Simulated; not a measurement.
Reactions of `CN([SiH3])CO`.

Gas-phase electronic energies from the program, PBE0-D4/def2-TZVP geometries. CBS: MP2 limit from def2 TZ/QZ plus the TZ coupled-cluster correction, frozen cores. This one scheme is used for every species. DFT in def2-TZVPP. Triplets are unrestricted, without spin–orbit coupling. def2 core potentials past Kr. For Ga, Sn, Zr outer-core shells are correlated without core-valence functions, which leaves a few kJ/mol of doubt a bond. Scalar relativity is left out up to krypton. Each species was taken in one conformer, which may not be the lowest. Close contacts that the SMILES don't draw, and that count in the energies: H···Zr 2.69 Å in `C[O][Zr]1234([CH3])([N](C)C)[C@H]5[C@@H]1[C@@H]2[C@@H]3[C@H]54`.

```json
{"reaction": "`CN([SiH3])CO` + `C[O][SnH]([OH])[Cl]` → `C[O][SnH]([Cl])[O][SiH3]` + `CNCO`", "CCSD(T)/CBS(def2) (kJ/mol)": "-60"}
{"reaction": "`CN([SiH3])CO` + `NC=C=O` → `O=C=CNCO` + `CN[SiH3]`", "CCSD(T)/CBS(def2) (kJ/mol)": "19"}
{"reaction": "`CN([SiH3])CO` + H₂ → `CN(C)[SiH3]` + H₂O", "CCSD(T)/CBS(def2) (kJ/mol)": "-81"}
{"reaction": "`CN([SiH3])CO` + `C[SiH2]F` → `CC[SiH2]F` + `OCN[SiH3]`", "CCSD(T)/CBS(def2) (kJ/mol)": "-17"}
{"reaction": "`CN([SiH3])CO` + `NCF` → `NC(F)CO` + `CN[SiH3]`", "CCSD(T)/CBS(def2) (kJ/mol)": "?"}
{"reaction": "`CN([SiH3])CO` + NH₃ → `CN([SiH3])CN` + H₂O", "CCSD(T)/CBS(def2) (kJ/mol)": "-4"}
{"reaction": "`CN([SiH3])CO` → `[CH2]` (triplet) + `OCN[SiH3]`", "CCSD(T)/CBS(def2) (kJ/mol)": "406"}
{"reaction": "`CN([SiH3])CO` + `C[O][Zr]1234([CH3])([N](C)C)[C@H]5[C@@H]1[C@@H]2[C@@H]3[C@H]54` → `C[O][Zr]1234([CH3])([N](C)C)[C@@H]5[C@H]1[C@H]2[C@@]3([SiH3])[C@@H]54` + `CNCO`", "CCSD(T)/CBS(def2) (kJ/mol)": "?"}
{"reaction": "`CN([SiH3])CO` + `C[NH][GaH2]` → `C[N]([SiH3])[GaH2]` + `CNCO`", "CCSD(T)/CBS(def2) (kJ/mol)": "?"}
{"reaction": "`CN([SiH3])CO` + `OC[SiH2]Cl` → `OC([SiH3])[SiH2]Cl` + `CNCO`", "CCSD(T)/CBS(def2) (kJ/mol)": "54"}
```

(1) Fill in the missing values. (Estimate.)

Largest T1 diagnostic: 0.015, for `NC=C=O`.

Answers

(1) Computed: `CN([SiH3])CO` + `NCF` → `NC(F)CO` + `CN[SiH3]`: -22.9 kJ/mol; `CN([SiH3])CO` + `C[O][Zr]1234([CH3])([N](C)C)[C@H]5[C@@H]1[C@@H]2[C@@H]3[C@H]54` → `C[O][Zr]1234([CH3])([N](C)C)[C@@H]5[C@H]1[C@H]2[C@@]3([SiH3])[C@@H]54` + `CNCO`: +36.1 kJ/mol; `CN([SiH3])CO` + `C[NH][GaH2]` → `C[N]([SiH3])[GaH2]` + `CNCO`: -4.9 kJ/mol.

Wall-clock times of runs on species here (2 to 32 atoms): PBE0-D4/def2-TZVPP single point (24 runs), 0.05 to 8 s each on 2 to 11 threads, plus one NVIDIA H100 GPU for 3 of the runs; PBE0-D4/def2-TZVP relaxation (24 runs), 0.15 s to 3 min each on 2 to 11 threads, plus one NVIDIA H100 GPU for 5 of the runs; CCSD(T)/def2-TZVPP single point (24 runs), 0.1 s to 6.4 min each on 2 to 11 threads, plus one NVIDIA H100 GPU for 6 of the runs; PBE0-D4/def2-TZVP vibrational analysis (19 runs), 0.15 s to 3.6 min each on 2 to 4 threads, plus one NVIDIA H100 GPU for one of the runs. They ran on various AMD EPYC, Arm Neoverse and Intel Xeon processors (where recorded). Some hosts and some GPUs were shared, and the program was a development build.
